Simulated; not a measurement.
Values are calculated unless marked as measured or tabulated.
Species: Es. Configuration: [Rn] 5f11 7s2 (the NIST ground configuration).

Code: a radial shooting solver on a logarithmic mesh with Libxc functionals. Model: non-relativistic Kohn-Sham, Slater X-alpha with alpha = 0.897, spin-polarised, spherical densities, point nucleus; open shells are filled with parallel spins first (spin-orbit coupling, left out, can overturn this in heavy ions); relativity is left out, which matters for an element this heavy.

Energy parts (eV):
part                   energy
total              -835146.46
kinetic             835146.46
electron-nucleus  -1979224.74
Hartree             326231.85
exchange            -17300.03

Orbitals (lengths in bohr, moments of r in powers of bohr):
orbital  occ.  eigenvalue (eV)       <r^4>   <1/r>
1s up       1        -117228.7   2.433e-07   98.47
1s down     1        -117228.7   2.433e-07   98.47
2s up       1        -20686.07  0.00003749   23.45
2s down     1        -20685.97  0.00003749   23.45
2p up       3        -20081.77  0.00002309   23.50
2p down     3        -20081.72  0.00002309   23.50
3s up       1        -5351.371    0.001174   9.302
3s down     1        -5350.580    0.001174   9.302
3p up       3        -5047.341    0.001009   9.276
3p down     3        -5046.602    0.001009   9.276
3d up       5        -4475.519   0.0006316   9.240
3d down     5        -4474.947   0.0006315   9.241
4s up       1        -1403.960     0.02138   4.283
4s down     1        -1403.501     0.02136   4.283
4p up       3        -1258.960     0.02157   4.214
4p down     3        -1258.486     0.02154   4.214
4d up       5        -986.3297     0.02141   4.078
4d down     5        -985.8116     0.02138   4.079
4f up       7        -604.4018     0.01942   3.873
4f down     7        -603.7063     0.01937   3.873
5s up       1        -307.8409      0.3482   2.038
5s down     1        -305.1564      0.3470   2.041
5p up       3        -248.6704      0.4100   1.950
5p down     3        -245.9175      0.4087   1.953
5d up       5        -143.2634      0.6234   1.755
5d down     5        -140.3977      0.6236   1.757
6s up       1         -41.9721       9.489  0.8527
6s down     1         -40.3048       9.971  0.8418
6p up       3         -25.5668       16.27  0.7518
6p down     3         -24.2661       17.46  0.7385
5f up       7         -18.6145       3.013   1.299
5f down     4         -15.9048       3.356   1.288
7s up       1          -3.6905       724.0  0.2818
7s down     1          -3.6030       768.2  0.2778

The highest occupied level is 7s down at -3.603 eV. Spin moment in Bohr magnetons: 3. For comparison, the ionisation energy in NIST's Atomic Spectra Database is 6.368 eV (measured). In exact Kohn-Sham theory the highest level is minus the ionisation energy, but local and semilocal functionals leave it too shallow, through self-interaction and a potential that decays too fast; potentials with the right tail come closer. The density falls to 0.001 e/bohr^3 at r = 5.33 bohr. Virial ratio -V/T = 2.00000. Summed over all electrons, <r^2> = 97.57 bohr^2, which gives a Langevin (diamagnetic) susceptibility term of -77.3 x 10^-6 cm^3/mol.

Time and hardware: the run behind this took 0.35 s (wall time) on one thread (processor not recorded).
